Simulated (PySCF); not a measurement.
Compound: W(CO)6, C6O6W (singlet state).
Structure used (PBE0-D3(BJ)/def2-SVP), in Å, numbered top down from 1:
```
atom  x, y, z in Å
W1     0.0007    0.0001    0.0003
C2    -0.0118   -0.0038    2.0725
O3    -0.0188   -0.0056    3.2144
C4     0.0108    0.0041   -2.0719
O5     0.0165    0.0069   -3.2137
C6     2.0729    0.0081    0.0046
O7     3.2148    0.0127    0.0068
C8    -2.0715   -0.0089   -0.0067
O9    -3.2133   -0.0139   -0.0105
C10   -0.0108    2.0722    0.0023
O11   -0.0172    3.2141    0.0038
C12    0.0110   -2.0721   -0.0010
O13    0.0166   -3.2140   -0.0009
```

Method: PBE0-D3(BJ)/def2-SVP geometry optimisation, gas phase, def2 core potentials past Kr (PySCF 2.14.0).

Task: Which atoms are bound to W1, and at what distances?

Result: 6 atoms: C2 2.072 Å, C8 2.072 Å, C10 2.072 Å, C12 2.072 Å, C6 2.072 Å, C4 2.072 Å. The nearest atom not counted as bound is O3, at 3.21 Å (others tie with it).

Task: List the angles at W1.

Result: 
| angle | degrees | distance of the outer atoms (Å) |
| --- | --- | --- |
| C10–W1–C12 | 180.0 | 4.14 |
| C2–W1–C4 | 179.9 | 4.14 |
| C6–W1–C8 | 179.9 | 4.14 |
| C2–W1–C6 | 90.2 | 2.94 |
| C6–W1–C10 | 90.1 | 2.93 |
| C4–W1–C8 | 90.1 | 2.93 |
| C4–W1–C12 | 90.1 | 2.93 |
| C2–W1–C10 | 90.1 | 2.93 |
| C8–W1–C12 | 90.0 | 2.93 |
| C4–W1–C10 | 89.9 | 2.93 |
| C6–W1–C12 | 89.9 | 2.93 |
| C2–W1–C12 | 89.9 | 2.93 |
| C8–W1–C10 | 89.9 | 2.93 |
| C2–W1–C8 | 89.8 | 2.93 |
| C4–W1–C6 | 89.8 | 2.93 |

Task: What is the shape at W1?

Result: Octahedral: the three widest angles are 180.0°, 179.9° and 179.9°, the others run from 89.8° to 90.2°.

Task: What are the other bond lengths?

Result: C2–O3 and 5 like bonds 1.142 Å.

Task: Give some angles away from the centre.

Result: W1–C2–O3 180.0°.

Task: What are the rotational constants (commonest isotopes, rigid rotor)?

Result: A = 583.7, B = 583.1, C = 581.8 MHz: a spherical top.

Point group: Oh (every atom within 0.08 Å of its image). Charge 0, singlet. No PBE0-D3(BJ)/def2-SVP frequencies stand behind this structure, so it isn't proved a minimum.

Cost: the PBE0-D3(BJ)/def2-SVP geometry optimisation behind this (13 atoms in its input) took 1.9 min (wall time) on 2 threads of Arm Neoverse V2, with a peak memory of 0.96 GiB. The host was shared with other jobs, which can slow a run.
